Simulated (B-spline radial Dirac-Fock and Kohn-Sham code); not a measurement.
Method: Dirac-Fock (average of configuration) total-energy differences with a finite nucleus, the Breit interaction including its frequency dependence, and self-energy and vacuum-polarisation corrections. Computed with a radial B-spline solver. Free neutral atoms.

Task: Order these X-ray lines by photon energy, lowest first.
A. Ra Kβ2'
B. At Kβ3
C. Re Kβ3
D. Cm Kβ1
E. Hg Kβ3
F. Yb Kβ2'

Result: F (60977.6 eV), C (68987.2 eV), E (79813.2 eV), B (91718.0 eV), A (103023.9 eV), D (123382.7 eV).
